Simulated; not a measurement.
Gas-phase electronic energies from the program, PBE0-D4/def2-TZVP geometries. CBS: MP2 limit from def2 TZ/QZ plus the TZ coupled-cluster correction, frozen cores. Functionals use def2-TZVPP. For Sc outer-core shells are correlated without core-valence functions, which leaves a few kJ/mol of doubt a bond. Scalar relativity is left out up to krypton. One conformer a species, not always the lowest.

Consider the ligand exchange at the Si–N bond: `CN([SiH3])[SiH2]O` + `[OH][Sc]([Cl])[O][SiH3]` → `[SiH3][O][Sc]([Cl])[O][SiH3]` + `CN[SiH2]O`.

`CN([SiH3])[SiH2]O`:

```xyz
14

C    -0.381    0.994   -1.151
N    -0.242   -0.057   -0.145
Si   -1.558   -0.222    0.966
Si    1.250   -0.899   -0.004
O     2.401   -0.177    0.928
H     0.367    0.872   -1.939
H    -0.262    1.997   -0.725
H    -1.364    0.950   -1.631
H    -2.817   -0.498    0.219
H    -1.252   -1.337    1.895
H    -1.778    1.030    1.745
H     0.994   -2.190    0.666
H     1.774   -1.040   -1.390
H     2.868    0.577    0.567
```

`[OH][Sc]([Cl])[O][SiH3]`:

Cartesian coordinates in Å:
```
O 1.119 -0.618 2.497
Sc 0.770 -1.161 0.771
Cl 1.420 -3.249 0.005
O -0.132 0.005 -0.387
Si -0.923 1.070 -1.341
H 1.261 -0.265 3.371
H -0.187 2.363 -1.384
H -1.038 0.540 -2.726
H -2.290 1.316 -0.807
```

`[SiH3][O][Sc]([Cl])[O][SiH3]`:

Cartesian coordinates in Å:
```
Si 1.482 -2.557 0.546
O 0.340 -1.610 -0.143
Sc -0.931 -0.455 -0.881
Cl -2.513 -1.222 -2.382
O -0.881 1.342 -0.367
Si -0.777 2.900 0.121
H 1.646 -3.814 -0.231
H 1.081 -2.898 1.938
H 2.784 -1.840 0.583
H -2.137 3.487 0.251
H -0.001 3.689 -0.873
H -0.092 2.979 1.439
```

`CN[SiH2]O`:

Z-matrix (Å, degrees):
```
C
N 1 1.446
H 1 1.097 2 113.4
H 1 1.093 2 109.4 3 -120.0
H 1 1.094 2 111.4 3 121.9
Si 2 1.705 1 125.5 3 97.3
H 2 1.008 1 113.7 3 -65.2
O 6 1.652 2 118.0 1 -83.0
H 6 1.489 2 105.4 1 38.4
H 6 1.479 2 107.7 1 160.6
H 8 0.958 6 117.8 2 73.7
```

Question: Is it downhill or uphill in electronic energy at CCSD(T)/CBS, and by how much? (Estimate.)

Answer: The calculation gave: Downhill: ΔE = -58.4 kJ/mol.

Question: What do these levels give: PBE0-D4, MP2/def2-TZVPP, SCS-MP2/def2-TZVPP, CCSD/def2-TZVPP, HF/CBS(def2), CCSD/CBS(def2)? (Best estimate.)

Answer: The calculation gave: PBE0-D4 -53.8, MP2/def2-TZVPP -55.1, SCS-MP2/def2-TZVPP -59.9, CCSD/def2-TZVPP -60.2, HF/CBS(def2) -79.1, CCSD/CBS(def2) -61.3 kJ/mol.

Largest T1 diagnostic among the species: 0.015.

The D4 term adds +8.2 kJ/mol with B3LYP and +4.3 kJ/mol with PBE0; it sums over pairs of atoms, weighted by their polarisabilities, and B3LYP, whose exchange is more repulsive, gets the larger term. In def2-TZVPP, CCSD(T) changes the Hartree–Fock value by +20.1 kJ/mol (the triples alone add +2.9 kJ/mol) and MP2 changes it by +22.3 kJ/mol.

B3LYP here is the variant with VWN-RPA as its local correlation; programs differ in this.

Wall times of runs on species here (9 to 14 atoms): PBE0-D4/def2-TZVPP single point (4 runs), 1.6 to 26 s each on 2 to 4 threads, plus one NVIDIA H100 GPU for 2 of the runs; CCSD(T)/def2-TZVPP single point (4 runs), 11 s to 5.7 min each on 2 to 4 threads, plus one NVIDIA H100 GPU for 2 of the runs; PBE0-D4/def2-TZVP relaxation (4 runs), 21 s to 1.9 min each on 2 to 4 threads, plus one NVIDIA H100 GPU for 2 of the runs; PBE0-D4/def2-TZVP vibrational analysis (3 runs), 57 s to 4.3 min each on 2 to 4 threads, plus one NVIDIA H100 GPU for one of the runs. They ran on various AMD EPYC and Arm Neoverse processors (where recorded). Some hosts and some GPUs were shared, so the times are rough. The program was a development build.
